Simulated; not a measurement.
Reactions of C$_{5}$H$_{12}$O (`CCCOCC`).

Gas-phase electronic energies from the program, PBE0-D4/def2-TZVP geometries. CBS: MP2 limit from def2 TZ/QZ plus the TZ coupled-cluster correction, frozen cores. This one scheme is used for every species. Functionals use def2-TZVPP. No spin–orbit coupling; open shells (•) take unrestricted orbitals. One conformer a species, not always the lowest.

```json
{"reaction": "`CCCOCC` + H–F → `CCCOCF` + CH₄", "ωB97M-V (kJ/mol)": "-1", "HF/CBS(def2) (kJ/mol)": "-11", "CCSD/CBS(def2) (kJ/mol)": "11", "CCSD(T)/CBS(def2) (kJ/mol)": "12"}
{"reaction": "`CCCOCC` → `[CH2]COCC`• + `[CH3]`•", "ωB97M-V (kJ/mol)": "409", "HF/CBS(def2) (kJ/mol)": "276", "CCSD/CBS(def2) (kJ/mol)": "398", "CCSD(T)/CBS(def2) (kJ/mol)": "409"}
{"reaction": "`CCCOCC` + NH₃ → `CCOCN` + ethane", "ωB97M-V (kJ/mol)": "8", "HF/CBS(def2) (kJ/mol)": "-1", "CCSD/CBS(def2) (kJ/mol)": "11", "CCSD(T)/CBS(def2) (kJ/mol)": "13"}
{"reaction": "`CCCOCC` + `FBF` → `CCB(F)F` + `CCCO`", "ωB97M-V (kJ/mol)": "-76", "HF/CBS(def2) (kJ/mol)": "-70", "CCSD/CBS(def2) (kJ/mol)": "-77", "CCSD(T)/CBS(def2) (kJ/mol)": "-75"}
```

Largest T1 diagnostic: 0.013, for `FBF`.

Wall times of runs on species here: PBE0-D4/def2-TZVP vibrational analysis (8 runs), 1.2 s to 2.4 min each. They ran on 2 to 4 threads of AMD EPYC 7R13 or Arm Neoverse V1 (where recorded). Some shared hosts; development build.
